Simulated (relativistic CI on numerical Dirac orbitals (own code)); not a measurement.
## Electric-dipole transitions in Rg LXXVI

These numbers are calculated, not measured: Dirac-Coulomb-Breit CI, separate exchange-only KLI orbitals for each configuration, model QED (radiative potential, 1s self-energy scaled to tabulated hydrogen-like ionisation energies up to Z = 110 and extrapolated), unscaled Slater integrals (own radial code, finite nucleus).

Configuration list (outside the closed core [Ar] 3d10): 4s²4p⁶, 4s²4p⁵4d, 4s²4p⁵4f, 4s4p⁶4d, 4s4p⁶4f, 4s²4p⁵5s, 4p⁶4d², 4p⁵4d³, 4p⁵4d²4f, 4p⁵4d²5s, 4p⁶4f², 4p⁵4d4f², 4p⁵4f³, 4p⁵4f²5s. Double excitations out of closed p, d and f shells are left out; levels of such configurations are missing from the list, as are those of other unlisted configurations, and high levels can miss mixing partners.

```csv
λ vac (nm),Lower,Upper,A (s⁻¹),gf,Branching (%)
0.65097,4s²4p⁶ ¹S0 [1],4s²4p⁵5s ¹P°1 [31],5.22e+13,9.95e-01,99.9
1.0238,4s²4p⁶ ¹S0 [1],4s²4p⁵4d ³D°1 [19],4.42e+13,2.08e+00,100.0
1.0954,4s²4p⁵4d ¹D°2 [7],4s4p⁶4d ¹D2 [25],1.92e+13,1.73e+00,40.0
1.0965,4s²4p⁵4d ³P°0 [2],4s4p⁶4d ³D1 [22],8.99e+12,4.86e-01,18.0
1.0990,4s²4p⁵4f ³D1 [10],4s4p⁶4f ³F°2 [32],1.33e+13,1.20e+00,27.3
1.1028,4s²4p⁵4d ³F°3 [4],4s4p⁶4d ³D2 [23],3.33e+13,3.03e+00,68.3
1.1031,4s²4p⁵4f ¹F3 [15],4s4p⁶4f ¹F°3 [35],1.76e+13,2.25e+00,36.2
1.1044,4s²4p⁵4f ³G4 [11],4s4p⁶4f ³F°3 [33],3.13e+13,4.01e+00,62.4
1.1045,4s²4p⁵4f ³G5 [14],4s4p⁶4f ³F°4 [34],3.03e+13,4.98e+00,61.5
1.1045,4s²4p⁵4d ³D°3 [8],4s4p⁶4d ¹D2 [25],1.49e+13,1.36e+00,31.0
1.1053,4s²4p⁵4d ³F°4 [6],4s4p⁶4d ³D3 [24],2.99e+13,3.83e+00,63.1
1.1056,4s²4p⁵4d ³D°2 [5],4s4p⁶4d ³D2 [23],1.24e+13,1.13e+00,25.4
1.1075,4s²4p⁵4d ³P°1 [3],4s4p⁶4d ³D1 [22],2.09e+13,1.15e+00,41.7
1.1093,4s²4p⁵4f ³F4 [16],4s4p⁶4f ¹F°3 [35],1.29e+13,1.66e+00,26.5
1.1096,4s²4p⁵4f ³D2 [12],4s4p⁶4f ³F°2 [32],1.73e+13,1.60e+00,35.5
1.1097,4s²4p⁵4f ¹D2 [17],4s4p⁶4f ¹F°3 [35],1.61e+13,2.08e+00,33.2
1.1105,4s²4p⁵4f ³F3 [13],4s4p⁶4f ³F°3 [33],1.28e+13,1.65e+00,25.5
1.1123,4s²4p⁵4d ³D°2 [5],4s4p⁶4d ³D1 [22],1.99e+13,1.11e+00,39.7
1.1142,4s²4p⁵4f ³F3 [13],4s4p⁶4f ³F°2 [32],1.50e+13,1.39e+00,30.7
1.1166,4s²4p⁵4f ³F4 [16],4s4p⁶4f ³F°4 [34],1.34e+13,2.25e+00,27.2
1.1192,4s²4p⁵4d ³D°3 [8],4s4p⁶4d ³D3 [24],1.31e+13,1.72e+00,27.7
1.1365,4s²4p⁵4d ¹P°1 [9],4s4p⁶4d ¹D2 [25],1.33e+13,1.29e+00,27.7
2.4137,4p⁵4d³ ³F°3 [47],4p⁵4d²4f ³G4 [137],3.98e+12,3.13e+00,n/a
2.4386,4s²4p⁵4d ³P°1 [3],4s²4p⁵4f ³D2 [12],1.28e+12,5.70e-01,62.5
2.4394,4s²4p⁵4d ³D°2 [5],4s²4p⁵4f ³F3 [13],1.68e+12,1.05e+00,77.1
2.4447,4s²4p⁵4d ³F°2 [18],4s²4p⁵4f ³G3 [26],2.04e+12,1.28e+00,95.8
2.4557,4s²4p⁵4d ³F°3 [4],4s²4p⁵4f ³G4 [11],2.05e+12,1.66e+00,97.6
2.4633,4s4p⁶4d ³D2 [23],4s4p⁶4f ³F°3 [33],2.02e+12,1.29e+00,4.0
2.4858,4p⁶4d² ³F3 [40],4p⁵4d³ ³F°3 [101],3.87e+12,2.51e+00,n/a
2.4911,4s²4p⁶ ¹S0 [1],4s²4p⁵4d ¹P°1 [9],5.68e+12,1.59e+00,100.0
2.4944,4p⁶4d² ³F4 [48],4p⁵4d³ ³D°3 [139],5.08e+12,3.32e+00,n/a
2.5019,4p⁶4d² ³P2 [41],4p⁵4d³ ³D°2 [102],4.88e+12,2.29e+00,n/a
2.5021,4p⁶4d² ¹G4 [42],4p⁵4d³ ¹F°3 [106],4.63e+12,3.04e+00,n/a
2.5142,4p⁶4d² ¹G4 [42],4p⁵4d³ ¹G°4 [104],5.66e+12,4.83e+00,n/a
2.5196,4p⁶4d² ³F3 [40],4p⁵4d³ ³D°2 [99],4.50e+12,2.14e+00,n/a
2.5238,4p⁶4d² ³F2 [38],4p⁵4d³ ³G°3 [71],5.38e+12,3.60e+00,n/a
2.5249,4p⁶4d² ³F2 [38],4p⁵4d³ ³F°2 [70],5.13e+12,2.45e+00,n/a
2.5487,4p⁶4d² ³F4 [48],4p⁵4d³ ³F°4 [131],4.85e+12,4.25e+00,n/a
2.6140,4p⁶4d² ¹G4 [42],4p⁵4d³ ¹H°5 [97],2.15e+12,2.42e+00,n/a
3.0898,4s²4p⁵4d ¹D°2 [7],4s²4p⁵4f ¹F3 [15],9.22e+11,9.24e-01,84.0
3.0935,4s4p⁶4d ³D3 [24],4s4p⁶4f ³F°4 [34],9.94e+11,1.28e+00,2.0
3.0940,4s²4p⁵4d ³P°2 [20],4s²4p⁵4f ³D3 [28],1.25e+12,1.26e+00,58.7
3.1003,4s²4p⁵4d ³F°4 [6],4s²4p⁵4f ³G5 [14],1.10e+12,1.75e+00,100.0
3.1135,4s²4p⁵4d ³D°3 [8],4s²4p⁵4f ³F4 [16],9.95e+11,1.30e+00,87.7
3.1212,4s²4p⁵4d ³F°3 [21],4s²4p⁵4f ³G4 [29],1.08e+12,1.41e+00,98.8
```

Terms are leading LS components. Brackets give the number of a level in order of energy, since labels repeat. The list gives strong lines, with weight on those to low levels, without lines whose two gauges differ by over a factor of 2.5, among the lowest 200 of 1737 levels, so that lines to higher ones, which can be the strongest, are missing. Levels whose partners in the same complex of configurations lie outside the list can be far off, and so can their lines. Rates are taken at the computed energies, electric ones in the length gauge.

At this charge energies of transitions that change n are usually good to better than 1 %, and those within a shell (Δn = 0) to a few per cent.

Question: From the table, what is the radiative lifetime of 4s4p⁶4d ¹D2?

Answer: The listed rates from this level add up to about 4.74e+13 s⁻¹, 99 % of its decay; with all channels τ = 2.08e-14 s.

LS names give the leading component of a level, which can be under half, so a name can repeat, a term be missing and a line seem to break the LS rules.

Cost: the calculation behind this took 1.3 s on one thread of Intel Xeon Platinum 8375C (Ice Lake). The host was shared with other jobs, which can slow a run.
